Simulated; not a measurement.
Bi2+, configuration [Xe] 4f14 5d10 6p3 (not the ground configuration). Calculated with a radial shooting solver on a logarithmic mesh with Libxc functionals: scalar-relativistic Kohn-Sham, exchange-only PBE, spin-unpolarised, spherical densities, finite nucleus; Fermi nuclear charge, rms radius 5.5211 fm.

Normalised radial functions P(r) = r R(r), r in bohr:

r	5p
0.001111	0.0037
0.00174	0.0077
0.002745	0.0161
0.00433	0.0334
0.006778	0.0663
0.01069	0.1263
0.01687	0.2179
0.02662	0.3124
0.04167	0.3036
0.06574	0.0350
0.1037	-0.3925
0.1623	-0.3063
0.2561	0.4922
0.4041	0.4228
0.6376	-0.8479
0.9979	-1.1403
1.574	-0.4230
2.484	-0.0470
3.888	-0.0011
6.134	0.0000

5p: eigenvalue -115.56 eV, 3 radial nodes at r = 0.0683, 0.197, 0.476 bohr, <r> = 0.947 bohr, 90 % of the charge inside 1.36 bohr.

Timing: the calculation behind this took 0.11 s (wall time) on one thread (processor not recorded).
